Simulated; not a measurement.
Computed with an electronic-structure code on PBE0-D4/def2-TZVP structures; ΔE is electronic, products minus reactants. CCSD(T)/CBS adds triple-zeta CCSD(T) − MP2 to the extrapolated MP2 energy (def2 sets, frozen cores). This one scheme is used for every species, atoms too. Functionals use def2-TZVPP. No spin–orbit coupling; open shells (•) take unrestricted orbitals. Spin–orbit coupling would lower the free atoms: a little for C, Cl, O, Si.

Consider the atomization: `Cl[SiH]1CO[SiH2]1` → C• + Cl• + 5 H• + O• + 2 Si•.

`Cl[SiH]1CO[SiH2]1`:

Z-matrix (Å, degrees):
```
Si
C 1 1.917
Cl 1 2.057 2 115.3
Si 1 2.324 2 72.4 3 -117.4
H 1 1.485 2 115.2 3 125.3
O 2 1.444 1 99.7 3 124.6
H 2 1.094 1 113.4 3 7.3
H 2 1.094 1 115.3 3 -118.4
H 4 1.487 1 122.7 2 -114.9
H 4 1.489 1 118.8 2 104.2
```

```csv
level,ΔE (kJ/mol)
PBE0-D4,3458.0
SCS-MP2/def2-QZVPP,3478.5
```

**Question.** What does CCSD(T)/CBS give? (An estimate is asked.)

**Answer.** Computed: +3470.9 kJ/mol. The listed levels differ from it by -12.9, 7.6 kJ/mol.

Largest T1 diagnostic among the species: 0.012.

The D4 term adds +43.4 kJ/mol with B3LYP and +22.7 kJ/mol with PBE0; it sums over pairs of atoms, weighted by their polarisabilities, and B3LYP, whose exchange is more repulsive, gets the larger term. In def2-TZVPP, CCSD(T) changes the Hartree–Fock value by +850.5 kJ/mol (the triples alone add +55.3 kJ/mol) and MP2 changes it by +911.4 kJ/mol; breaking electron pairs costs correlation energy, which Hartree–Fock lacks. From PBE to PBE0 (25 % exact exchange), in def2-TZVPP and without D4, ΔE moves by −46.7 kJ/mol: exact exchange takes away binding that semilocal exchange gives to molecules.

B3LYP here is the variant with VWN-RPA as its local correlation; programs differ in this.

For atomizations the MP2-based limit and the directly extrapolated one differ by several kJ/mol either way, and by 10 to 25 for some Ge, Se and Sn compounds, so smaller differences from it don't rank the levels.

Wall-clock times of runs on species here (10 atoms): PBE0-D4/def2-TZVPP single point, 4.2 s; MP2/def2-QZVPP single point, 24 s; PBE0-D4/def2-TZVP relaxation, 46 s; CCSD(T)/def2-TZVPP single point, 2.6 min. They ran on 4 threads of Arm Neoverse V1. The hosts were shared, and the program was a development build.
